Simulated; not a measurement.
Species: the selenium ion Se+. Configuration: [Ar] 3d10 4s2 4p3. Method: Dirac Kohn-Sham, PBE, spin-unpolarised, spherical densities, point nucleus; open shells are shared between the two j in proportion to 2j + 1; speed of light set to 171.295 atomic units (1.25 times the physical value, a model run); computed with a radial shooting solver on a logarithmic mesh with Libxc functionals.

Normalised radial functions P(r) = r R(r) (large component), r in bohr:

```
   r/bohr * 3p3/2, o 4s1/2, + 4p1/2 (the largest magnitude, 1.38, reaches the edge; | marks zero, & curves that meet)
 0.001472                             &
 0.001932                             &o
 0.002516                             &o
 0.003302                             &o
 0.004334                             &o
 0.005644                             &o
 0.007408                             & o
 0.009723                             +*o
  0.01266                             +* o
  0.01662                             |+*o
  0.02181                             |+ &
  0.02863                             |+ o*
  0.03728                             | &   *
  0.04894                             |o +     *
  0.06423                            o|  +        *
  0.08364                          o  |   +         *
   0.1098                        o    |   +          *
   0.1441                        o    |  +        *
   0.1876                          o  |+   *
   0.2463                       *   + |o
   0.3233           *            +    |     o
    0.421   *                  +      |       o
   0.5525  *                     +    |     o
   0.7253        *                   o+
   0.9444                *   o        |     +
     1.24              o        *     |           +
    1.627             o             * |              +
    2.119                o            *             +
    2.781                      o      *         +
     3.65                          o  *    +
    4.753                            o* +
    6.239                             &+
```

3p3/2: eigenvalue -161.65 eV, 1 radial node at r = 0.216 bohr, <r> = 0.593 bohr, 90 % of the charge inside 0.908 bohr. 4s1/2: eigenvalue -26.623 eV, 3 radial nodes at r = 0.0572, 0.234, 0.705 bohr, <r> = 1.76 bohr, 90 % of the charge inside 2.60 bohr. 4p1/2: eigenvalue -15.600 eV, 2 radial nodes at r = 0.207, 0.733 bohr, <r> = 2.11 bohr, 90 % of the charge inside 3.20 bohr.

Time and hardware: the run behind this took 0.2 s on one thread (processor not recorded).
